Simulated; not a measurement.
C2H6N, SMILES `C[N+]C` (charge 1, multiplicity 1).

Cartesian coordinates (Å):
SMILES: C[N+]C
```xyz
9

C      1.1605     0.2629     0.0459
N      0.1189    -0.6153     0.1660
C     -1.1746    -0.1894     0.0405
H      0.9530     1.3139    -0.1521
H      1.8678    -0.2141    -0.6743
H      1.8072     0.0777     0.9371
H     -1.6490    -0.8951    -0.6832
H     -1.3737     0.8633    -0.1573
H     -1.7100    -0.6040     0.9283
```
Charge +1, spin multiplicity 1.

Q: Give the natural occupations of the active orbitals, the CASSCF energy and the corrected energy for frozen-core SC-NEVPT2@CASSCF(6e,6o)/cc-pVTZ // B3LYP-D3(BJ)/def2-TZVP.

A: 
- natural occupations: 1.98, 1.98, 1.98, 0.03, 0.02, 0.02
- CASSCF energy: -133.4129 Ha
- corrected energy: -133.8626 Ha
